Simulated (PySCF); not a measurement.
## `InChI=1S/C6H11Br/c1-3-5-6(7)4-2/h5H,3-4H2,1-2H3/b6-5-`

Molfile (atoms numbered from 1):
```
C6H11Br
     RDKit          3D

 18 17  0  0  0  0  0  0  0  0999 V2000
   -2.9635   -0.2650   -0.2583 C   0  0  0  0  0  0  0  0  0  0  0  0
   -1.8139    0.2621    0.6011 C   0  0  0  0  0  0  0  0  0  0  0  0
   -0.5420    0.3101   -0.1780 C   0  0  0  0  0  0  0  0  0  0  0  0
    0.5650   -0.3844    0.0315 C   0  0  0  0  0  0  0  0  0  0  0  0
    0.6951   -1.6170    1.4976 Br  0  0  0  0  0  0  0  0  0  0  0  0
    1.8252   -0.2890   -0.7690 C   0  0  0  0  0  0  0  0  0  0  0  0
    2.9182    0.4507    0.0034 C   0  0  0  0  0  0  0  0  0  0  0  0
   -2.7533   -1.2800   -0.5881 H   0  0  0  0  0  0  0  0  0  0  0  0
   -3.1055    0.3604   -1.1371 H   0  0  0  0  0  0  0  0  0  0  0  0
   -3.8877   -0.2717    0.3140 H   0  0  0  0  0  0  0  0  0  0  0  0
   -1.6990   -0.3701    1.4821 H   0  0  0  0  0  0  0  0  0  0  0  0
   -2.0558    1.2741    0.9384 H   0  0  0  0  0  0  0  0  0  0  0  0
   -0.5489    0.9821   -1.0281 H   0  0  0  0  0  0  0  0  0  0  0  0
    2.1773   -1.2944   -1.0151 H   0  0  0  0  0  0  0  0  0  0  0  0
    1.6121    0.2375   -1.7022 H   0  0  0  0  0  0  0  0  0  0  0  0
    3.1396   -0.0623    0.9370 H   0  0  0  0  0  0  0  0  0  0  0  0
    2.5990    1.4654    0.2335 H   0  0  0  0  0  0  0  0  0  0  0  0
    3.8294    0.4979   -0.5877 H   0  0  0  0  0  0  0  0  0  0  0  0
  1  2  1  0
  2  3  1  0
  3  4  2  0
  4  5  1  0
  4  6  1  0
  6  7  1  0
  1  8  1  0
  1  9  1  0
  1 10  1  0
  2 11  1  0
  2 12  1  0
  3 13  1  0
  6 14  1  0
  6 15  1  0
  7 16  1  0
  7 17  1  0
  7 18  1  0
M  END
```

Method used: quadratic response LC-wPBE/def2-SVPD first hyperpolarisability, Taylor convention, gas phase (PySCF 2.14.0). Geometry: GFN2-xTB.

The calculation is non-relativistic, which matters for the atoms heavier than Zn.

Problem. Give β for the processes computed.

Solution. In au, Taylor convention; the vector part is βᵢ = ⅓ Σⱼ (βᵢⱼⱼ + βⱼᵢⱼ + βⱼⱼᵢ); β∥ is 3/5 of the vector part along the dipole, the dipole points from − to +:
| process | λ (nm) | β vector norm | β∥ | β HRS | depolarisation ratio |
| --- | --- | --- | --- | --- | --- |
| static β(0;0,0) | ∞ | 69.7 | 41.2 | 27.9 | 5.64 |
| second harmonic β(−2ω;ω,ω) | 1064 | 75.3 | 44.5 | 30.7 | 5.12 |
| Pockels β(−ω;ω,0) | 1064 | 71.5 | 42.3 | – | – |

Problem. Which lowest excitations, dipole and polarisabilities go with it?

Solution. S1 5.93 eV (f = 0.000); S2 6.79 eV (f = 0.004); S3 6.92 eV (f = 0.409); dipole 1.77 D; isotropic α 93.2 au static, 94.0 au at 1064 nm, 96.5 au at 532 nm.

Run time: the PySCF run behind this (18 atoms in its input) took 58 s of wall time on one thread of Arm Neoverse V2, with a peak memory of 1.1 GiB. The host was shared with other jobs, which can slow a run.
